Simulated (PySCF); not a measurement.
Compounds:
1. `C=Nc1ccccc1N[SiH3]`, C₇H₁₀N₂Si
2. methoxyacetic acid, C₃H₆O₃
3. `C1(/C(=P/C=C)F)=CC=CC=C1`, C₉H₈FP
4. `InChI=1S/C2H7ClSi2/c3-2(5)1-4/h1H,4-5H3/b2-1-`
5. SMILES CC(C)O[Si@H](O)C#C[SiH3], C₅H₁₂O₂Si₂
6. `Cc1c(F)[pH]c2ccccc12`, C₉H₈FP

- GIAO PBE0/pcSseg-1 shieldings
- geometry from GFN2-xTB
- run in PySCF 2.14.0 with density-fitted response routines
- rapidly exchanging positions averaged, no relativistic terms, one computed conformer, no solvent model

References, each an isolated molecule treated in the same way: 1H (σ = 31.72 ppm), 13C (σ = 186.93 ppm) against TMS. Acid and N–H amide carbonyl carbons lie up to 10 ppm further downfield in solution (hydrogen bonding). Shifts are as computed. Against solution values, carbons near 30 ppm lie about +3 ppm off and those near 130 ppm about +5 ppm; carbons on Cl a further +6 ppm. Of 1211 compounds with measured shifts, 218 miss one by over three times the rms of a fit or turn the order of signals round; such compounds aren't used in these exercises. Carbons bonded to Cl come out too deshielded. OH and NH positions are gas-phase values without hydrogen bonding to other molecules.

Task: Which show a 13C signal above 185 ppm?

Result: 3 (219.0: carbon double-bonded to a heavier main-group atom).

Task: Which show a 1H signal between 3 and 4.5 ppm from a carbon-bound hydrogen?

Result: 2 (4.21, 3.73: hydrogen on an sp3 CH2 bonded to O, α to a carbonyl, hydrogen on a methyl carbon bonded to O); 5 (4.12: hydrogen on an sp3 CH bonded to O).

Task: Which give exactly 9 13C signals?

Result: 6 (δ 178.6, 151.2, 138.6, 135.7, 133.7, 133.3, 130.5, 126.0, 11.6).

Timing: 6 timed runs behind this (PBE0/pcSseg-1 NMR shielding; inputs of 12 to 21 atoms) took 9.4 to 84 s of wall time each (median 63 s), on one thread of Arm Neoverse N1 or Arm Neoverse V1 (where recorded). Some hosts were shared with other jobs, which can slow a run.
